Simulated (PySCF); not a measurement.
The vertical singlet excitations below were computed for one of the candidates. Method used: PySCF 2.14.0, density-fitted response routines, TDDFT CAM-B3LYP/def2-SVPD, vertical, gas phase, core orbitals frozen in the response. Geometries: PBE0-D3(BJ)/def2-SVP, one conformer each. Atoms past krypton carry core potentials; spin–orbit coupling is left out.

| state | λ (nm) | f |
| --- | --- | --- |
| S1 | 288.7 | 0.0020 |
| S2 | 196.8 | 0.073 |
| S3 | 196.1 | 0.013 |
| S4 | 182.5 | 0.019 |
| S5 | 180.0 | 0.184 |
| S6 | 174.0 | 0.033 |
| S7 | 172.0 | 0.012 |
| S8 | 170.3 | 0.023 |
| S9 | 168.8 | 0.128 |
| S10 | 166.3 | 0.0091 |

Orbital energies (eV): HOMO-3 -11.03, HOMO-2 -10.15, HOMO-1 -9.35, HOMO -8.67, LUMO -0.12, LUMO+1 0.59, LUMO+2 0.96.

**Question.** Which structure fits?
A. `[H]/N=C\[SiH2][SiH2][SiH3]`
B. `[H][In]([H])([H])<-[N](C)(C)C`
C. `O[SiH2]C=C`

**Answer.** A. Its S1, at 4.29 eV, is the lowest among the candidates; the nearest of the others has S1 at 6.24 eV. S1 is HOMO→LUMO (88%). Löwdin shares by element: HOMO nitrogen 45%, carbon 19%, silicon 13% or more, hydrogen 6% or more (atoms not listed hold the other 17%); LUMO carbon 30%, nitrogen 29%, silicon 23% or more (atoms not listed hold the other 18%). At the same level the other candidates give, for their lowest levels:
- `[H][In]([H])([H])<-[N](C)(C)C`: 199 nm (f 0.016 summed over 2 states); 177 nm (f 0.325 summed over 2 states); 172 nm (f 0.007); 165 nm (f 0.000); 160 nm (f 0.382); T1 5.74 eV; HOMO -8.66, LUMO 0.70 eV
- `C=C[SiH2]O`: 187 nm (f 0.005); 177 nm (f 0.124); 171 nm (f 0.272); 167 nm (f 0.033); 157 nm (f 0.012); T1 4.21 eV; HOMO -9.32, LUMO 0.56 eV

Conformer computed: `[H]/[N:1]=[CH:2]\[SiH2:3][SiH2:4][SiH3:5]`: N1–C2–Si3–Si4 -93°, C2–Si3–Si4–Si5 56°.
Triplets come from the Tamm–Dancoff approximation.

Cost: 3 timed runs behind this (TDDFT CAM-B3LYP/def2-SVPD; inputs of 10 to 17 atoms) took 36 s to 3.2 min of wall time each, on one thread of Arm Neoverse N1 (where recorded). Some hosts were shared with other jobs, which can slow a run.
